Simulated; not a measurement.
Reactions of `CBC[SiH2]O`.

Isolated molecules relaxed with PBE0-D4/def2-TZVP; ΔE leaves out vibrations. CBS: MP2 limit from def2 TZ/QZ plus the TZ coupled-cluster correction, frozen cores. This one scheme is used for every species. For Ge outer-core shells are correlated without core-valence functions, which leaves a few kJ/mol of doubt a bond. Scalar relativity is left out up to krypton. One conformer a species, not always the lowest. Close contacts that the SMILES don't draw, and that count in the energies: S···B 2.15 Å in `CBCS`; H···Si 1.61 Å in `ClC1[SiH2][SiH2]1`.

```csv
reaction,CCSD/CBS(def2) (kJ/mol),HF/CBS(def2) (kJ/mol),CCSD(T)/CBS(def2) (kJ/mol)
`CBC[SiH2]O` + `O=CO` → `CBOC=O` + `C[SiH2]O`,-93,-108,-91
`CBC[SiH2]O` + `O[SiH](Cl)[GeH3]` → `CO[SiH](Cl)[GeH3]` + `BC[SiH2]O`,113,97,113
`CBC[SiH2]O` + `[SH][GeH3]` → `O[SiH2][S][GeH3]` + `CBC`,-56,-55,-57
`CBC[SiH2]O` + `B[NH][AlH2]` → `O[SiH2][NH][AlH2]` + `BCBC`,54,50,55
`CBC[SiH2]O` + `CC=O` → `CBC` + `O=CC[SiH2]O`,8,10,7
`CBC[SiH2]O` + `[NH2][Ge][SH]` → `O[SiH2]CBS` + `[CH3][Ge][NH2]`,27,37,24
`CBC[SiH2]O` + H₂S → `CBCS` + `O[SiH3]`,63,79,58
`CBC[SiH2]O` + `BNC` → `BN(C)BC` + `C[SiH2]O`,-75,-80,-76
`CBC[SiH2]O` + H₂ → `O[SiH3]` + `CBC`,-4,-30,1
`CBC[SiH2]O` + `ClC1[SiH2][SiH2]1` → `CBC1[SiH2][SiH2]1` + `O[SiH2]CCl`,-80,-90,-80
```

Largest T1 diagnostic: 0.016, for `O=CO`.

Wall-clock times of runs on species here (2 to 14 atoms): PBE0-D4/def2-TZVP relaxation (27 runs), 0.15 s to 2.4 min each on 2 to 4 threads, plus one NVIDIA H100 GPU for one of the runs; PBE0-D4/def2-TZVP vibrational analysis (21 runs), 0.15 s to 3.7 min each on 2 to 4 threads. They ran on various AMD EPYC, Arm Neoverse and Intel Xeon processors (where recorded). Some hosts and some GPUs were shared, and the program was a development build.
